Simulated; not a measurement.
Coulomb parameter of the 6d shell of neutral rutherfordium in the model configuration [Rn] 5f14 6d2.5 7s1.5, as a second difference U = [E(n + 0.25) + E(n - 0.25) - 2 E(n)] / (0.25)^2 with all orbitals relaxed. "Bare": the charge of the atom changes with n. "Screened": the 7s shell takes up the change at fixed total charge, which measures U(6d,6d) + U(7s,7s) - 2 U(6d,7s). Method: scalar-relativistic Kohn-Sham, r2SCAN, spin-unpolarised, spherical densities, finite nucleus; meta-GGA in the generalised Kohn-Sham scheme; Fermi nuclear charge, rms radius 5.95 fm (estimated from 0.836 A^(1/3) + 0.57 fm); computed with a radial shooting solver on a logarithmic mesh with Libxc functionals.

[
 {"case": "start", "configuration": "[Rn] 5f14 6d2.5 7s1.5", "E - E(n) (eV)": "0.000"},
 {"case": "bare +0.25", "configuration": "[Rn] 5f14 6d2.75 7s1.5", "E - E(n) (eV)": "-0.302"},
 {"case": "bare -0.25", "configuration": "[Rn] 5f14 6d2.25 7s1.5", "E - E(n) (eV)": "0.664"},
 {"case": "screened +0.25", "configuration": "[Rn] 5f14 6d2.75 7s1.25", "E - E(n) (eV)": "0.966"},
 {"case": "screened -0.25", "configuration": "[Rn] 5f14 6d2.25 7s1.75", "E - E(n) (eV)": "-0.973"}
]

U(bare) = 5.786 eV, U(screened by 7s) = -0.101 eV, against the Slater integral F0(6d,6d) = 8.706 eV with frozen orbitals. The step up makes a negative ion, whose loosely bound charge lowers the bare value.

Timing: 5 timed runs behind this needed 0.23 to 0.25 s of wall time each (median 0.25 s), on one thread (processor not recorded).
